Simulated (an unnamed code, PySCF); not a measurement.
C$_{2}$H$_{2}$O$_{4}$, triplet, geometry from GFN2-xTB (a higher spin typed on purpose: for a closed-shell molecule this is an excited state). Base run: PySCF with CASSCF(2,3)/6-31G.

PySCF was given this input:
```python
from pyscf import gto, scf, mcscf
import numpy

mol = gto.M(
    atom='''
O    -0.993567    0.845662   -1.185621
C    -0.689348    0.247015   -0.022244
O    -1.444885    0.096468    0.945894
C     0.689348   -0.247015    0.022244
O     0.993567   -0.845662    1.185621
O     1.444885   -0.096468   -0.945894
H    -1.912579    1.152081   -1.161344
H     1.912579   -1.152081    1.161344
''',
    basis='6-31g',
    charge=0,
    spin=2,
    verbose=3,
)

mf = scf.ROHF(mol)
mf.kernel()
mc = mcscf.CASSCF(mf, 3, 2)
mc.fix_spin_(ss=2.0)
mc.kernel()
occ = numpy.linalg.eigvalsh(mc.fcisolver.make_rdm1(mc.ci, mc.ncas, mc.nelecas))[::-1]
ss = mc.fcisolver.spin_square(mc.ci, mc.ncas, mc.nelecas)[0]
print('natural occupations', occ.round(4), ' <S^2>', round(ss, 4))
```

Programs used: unnamed code, PySCF; a row that names a program was run with it.

Variants of this job, named by their change:

```
change                                                ΔE vs base (mEh)                      natural occupations  <S^2> of the state        outcome
----------------------------------------------------  ----------------  ---------------------------------------  ------------------  -------------
base                                                             0.000                           1.00 1.00 0.00                2.00      converged
active space = 6 electrons, 7 orbitals                             ___                                      ___                2.00      converged
state_average = 2 states                                         6.674                                        -                   -      converged
active space = 8 electrons, 8 orbitals                          -124.2  1.96 1.93 1.85 1.12 0.98 0.12 0.02 0.01                2.00      converged
fix_spin_ = off                                                  0.000                           1.00 1.00 0.00                2.00      converged
code = unnamed; correction = SC-NEVPT2, all electrons               ___                                        -                   -      converged
correction = SC-NEVPT2                                          -715.4                           1.00 1.00 0.00                2.00      converged
orbitals = fixed (CASCI); correction = SC-NEVPT2                -715.4                           1.00 1.00 0.00                2.00      converged
active space = 8 electrons, 6 orbitals                               -                                        -                   -  not converged
code = unnamed                                                      ___                                        -                   -      converged
active space = 6 electrons, 6 orbitals                          -123.4            1.98 1.94 1.01 1.00 0.05 0.02                2.00      converged
```

Task: What belongs in the gaps?

Result: 
- active space = 6 electrons, 7 orbitals, ΔE vs base (mEh): -127.6
- active space = 6 electrons, 7 orbitals, natural occupations: 1.98 1.94 1.00 1.00 0.06 0.02 0.00
- code = unnamed; correction = SC-NEVPT2, all electrons, ΔE vs base (mEh): -674.1
- code = unnamed, ΔE vs base (mEh): -51.323

A triplet with two electrons in three orbitals is a single determinant, so on the same solution the two programs would agree. Here they ended on different solutions and the PySCF base is the higher one: the two unnamed-code values reflect that, and the steps to larger active spaces may include a change of state as well as added correlation.

Active orbitals are taken around the Fermi level unless the row says otherwise; CASSCF can end in different local minima, and two programs can end on different orbitals. State-averaged rows give the lowest state.

Open shells are given as the SCF converged; they aren't shown to be the lowest states, and a large step between rows can be another state.

The unnamed code warned in this series: the state or the total is in doubt.
